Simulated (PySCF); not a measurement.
# Steps of a relaxation of [Eu(OCH3)2]+

[Eu(OCH3)2]+ (singlet in the valence; each metal's 4f electrons, 6 of them, lie in its core potential, out of spins and levels). PySCF 2.14.0, RKS PBE0, Eu lcecp-1-SVP with ECP52, O def2-SVP, C def2-SVP, H def2-SVP; non-relativistic Hamiltonian with scalar-relativistic core potentials where named; density fitting; no spin-orbit coupling. Origin of the start: template. Columns: position (Å) and force (eV/Å). Energies are counted from the last step; some of the 14 steps are shown. Forces carry noise of the integration grid, about 0.01 to 0.03 eV/Å.

Run from Python with OMP_NUM_THREADS=2. Where DIIS fails, smearing, a level shift and second-order steps follow.
It took 98 s on 2 threads of Intel(R) Xeon(R) Platinum 8375C CPU @ 2.90GHz (Ice Lake), with other jobs on the host, from the converged density of the start.

```xyz
11
step 0  E = 0.358 eV
Eu    0.0000    0.0000   -0.3308     0.00    0.00    1.40
O     1.9053    0.0000    0.5219    -1.58    0.00   -0.79
C     3.1923    0.0000    1.0978    -0.84    0.00   -0.20
H     3.9437    0.0000    0.3082     0.34    0.00   -0.22
H     3.3140    0.8900    1.7153     0.16    0.27    0.26
H     3.3140   -0.8900    1.7153     0.16   -0.27    0.26
O    -1.9053    0.0000    0.5219     1.58    0.00   -0.79
C    -3.1923    0.0000    1.0978     0.84    0.00   -0.20
H    -3.9437    0.0000    0.3082    -0.34    0.00   -0.22
H    -3.3140   -0.8900    1.7153    -0.16   -0.27    0.26
H    -3.3140    0.8900    1.7153    -0.16    0.27    0.26
```

```xyz
11
step 4  E = 0.090 eV
Eu    0.0000    0.0000   -0.5344     0.00    0.00   -0.37
O     1.7548    0.0000    0.4123     0.02    0.00    0.07
C     2.9654    0.0000    1.1200     0.07    0.00    0.00
H     3.8102    0.0000    0.4099    -0.02    0.00    0.09
H     3.0424    0.8931    1.7591    -0.01    0.01    0.01
H     3.0424   -0.8931    1.7591    -0.01   -0.01    0.01
O    -1.7548    0.0000    0.4123    -0.02    0.00    0.07
C    -2.9654    0.0000    1.1200    -0.07    0.00    0.00
H    -3.8102    0.0000    0.4099     0.02    0.00    0.09
H    -3.0424   -0.8931    1.7591     0.01   -0.01    0.01
H    -3.0424    0.8931    1.7591     0.01    0.01    0.01
```

```xyz
11
step 9  E = 0.006 eV
Eu    0.0000    0.0000   -0.9330     0.00    0.00   -0.08
O     1.6186    0.0000    0.2105     0.12    0.00   -0.01
C     2.6446    0.0000    1.1677     0.03    0.00    0.03
H     3.6249    0.0000    0.6658     0.01    0.00    0.03
H     2.5773    0.8938    1.8079    -0.01    0.00    0.00
H     2.5773   -0.8938    1.8079    -0.01    0.00    0.00
O    -1.6186    0.0000    0.2105    -0.12    0.00   -0.01
C    -2.6446    0.0000    1.1677    -0.03    0.00    0.03
H    -3.6249    0.0000    0.6658    -0.01    0.00    0.03
H    -2.5773   -0.8938    1.8079     0.01    0.00    0.00
H    -2.5773    0.8938    1.8079     0.01    0.00    0.00
```

Task: Where does the relaxation end?

Result: It converges at step 13 in C2v:
```xyz
11
step 13  E = 0
Eu    0.0000    0.0000   -0.9981
O     1.6223    0.0000    0.1493
C     2.5808    0.0000    1.1764
H     3.5953    0.0000    0.7476
H     2.4663    0.8939    1.8096
H     2.4663   -0.8939    1.8096
O    -1.6223    0.0000    0.1493
C    -2.5808    0.0000    1.1764
H    -3.5953    0.0000    0.7476
H    -2.4663   -0.8939    1.8096
H    -2.4663    0.8939    1.8096
```

Task: How did the contacts change?

Result: 
```json
{"contact": "Eu1–O2 (OCH3)", "start (Å)": "2.087", "end (Å)": "1.987"}
{"contact": "Eu1–O7 (OCH3)", "start (Å)": "2.087", "end (Å)": "1.987"}
```


A frequency check found unstable modes (2, the lowest at -36 cm⁻¹), so the relaxed geometry is a saddle point, or these are noise. An lcecp potential fixes the number of 4f electrons, so in runs with it no electron can move into or out of that shell.
